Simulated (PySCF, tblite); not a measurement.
`[SiH3]CP1CCSCC1`. The geometry is computed with GFN2-xTB (gas phase).

```
atom  x, y, z in Å
Si1    3.0423   -0.9233    0.5805
C2     1.8210    0.4845    0.1826
P3     0.1213    0.1677    0.8334
C4    -0.4234   -1.1199   -0.3972
C5    -1.9329   -1.2874   -0.3785
S6    -2.7926    0.1356   -1.1193
C7    -2.2543    1.4249    0.0475
C8    -0.7474    1.6131    0.0291
H9     4.3731   -0.4781    0.1611
H10    3.0151   -1.1991    2.0154
H11    2.6825   -2.1313   -0.1661
H12    1.7718    0.6697   -0.8931
H13    2.1672    1.4039    0.6610
H14   -0.0847   -0.8515   -1.4029
H15    0.0462   -2.0667   -0.1141
H16   -2.3061   -1.4091    0.6405
H17   -2.2428   -2.1455   -0.9759
H18   -2.7716    2.3299   -0.2738
H19   -2.6075    1.1441    1.0421
H20   -0.3975    1.7441   -1.0002
H21   -0.4887    2.5115    0.5999
```

Question: What is the longest distance between nuclei?

Answer: H9···H18, 7.69 Å; the next longest distance is 7.31 Å.

Question: Work out the bond lengths Si1–H9, Si1–H10, Si1–H11, C4–H15, C7–H19, C8–H21 in pm.

Answer: For Si1–H9 the difference vector is (1.3308, 0.4452, -0.4194) Å, of length 1.4646 Å. Si1–H9 146.5; Si1–H10 146.1; Si1–H11 146.5; C4–H15 109.4; C7–H19 109.2; C8–H21 109.5 pm.

Question: What are the angles C2–Si1–H10, S6–C7–C8, S6–C7–H18, C8–C7–H18?

Answer: From the scalar product of the two bond vectors; for C2–Si1–H10 it is -0.9260 Å² over 1.9057 × 1.4614 Å², cos θ = -0.3325. C2–Si1–H10 109.4°; S6–C7–C8 111.9°; S6–C7–H18 105.0°; C8–C7–H18 111.4°.

Question: How far apart are these pairs, which share no bond: Si1···H12, C7···H15, H12···H19, H16···H19, H20···H21?

Answer: Si1···H12 2.515 Å (2 bonds apart); C7···H15 4.185 Å (4 bonds apart); H12···H19 4.811 Å (5 bonds apart); H16···H19 2.602 Å (4 bonds apart); H20···H21 1.777 Å (2 bonds apart).

Question: Where is the centre of mass (commonest isotopes), and what is the radius of gyration?

Answer: Mass 164.024 u; centre at (-0.242, -0.021, 0.002) Å; Rg = √(Σ m r²/M) = 2.424 Å. As Ia + Ib + Ic = 2 Σ m r², the three principal moments sum to 1928.3 u·Å².

Its GFN2-xTB frequencies are all real (lowest 44 cm⁻¹). The numbers are those of one conformer.

Run time: one of the runs behind this, the PBE0/pcSseg-1 NMR shielding run (21 atoms in its input), took 2.1 min of wall time on one thread (processor not recorded).
